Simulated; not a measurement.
Input (revPBE/def2-TZVPD):

Input:
```yaml
crystal:
  periodic: [false, false, false]
  atoms:
    - {symbol: Bi, position_ang: [0.02088028, 0.00996680, 0.73258481]}
    - {symbol: Br, position_ang: [0.86526298, -1.73996508, -0.87049242]}
    - {symbol: Br, position_ang: [-0.91477906, 1.71632952, -0.86678013]}
basis:
  gaussian:
    orbitals: def2-TZVPD
hamiltonian:
  xc: {name: revPBE}
total_charge: 1
output: {forces: true}
```

Output:

```
Functional definition: revPBE
integrals: 0.12 GiB planned
1213 factors; their error is unknown
mean field: 0.67 GiB planned
mean field evaluation 1: about -145912.9677 eV, gradient 3.9e1 eV
mean field evaluation 2: about -145872.2477 eV, gradient 1.2e2 eV
mean field evaluation 4: about -145917.8067 eV, gradient 1.1e1 eV
mean field evaluation 8: about -145918.1589 eV, gradient 3.9e-2 eV
mean field evaluation 16: about -145918.1530 eV, gradient 7.9e-5 eV
mean field -145918.15304484 eV, -5362.3932175215 hartree, gradient 1.3e-5 eV, S^2 0.000000; 0 other end points of the search recorded, 0 dependent functions left out
the calculation of the forces begins
reference -145918.15310329 eV, -5362.3932196694 hartree; 46, 46 occupied and 124, 124 virtual orbitals, 1213 factors
Total energy: -145918.15310329 eV, -5362.3932196694 hartree
Atom 0 at     0.020880     0.009967     0.732585 Å, force     0.006242     0.002980     0.219009 eV/Å
Atom 1 at     0.865263    -1.739965    -0.870492 Å, force     0.080798    -0.164435    -0.109680 eV/Å
Atom 2 at    -0.914779     1.716330    -0.866780 Å, force    -0.087040     0.161456    -0.109330 eV/Å
Dipole moment:     0.015191     0.007251     0.532964 e Å
```
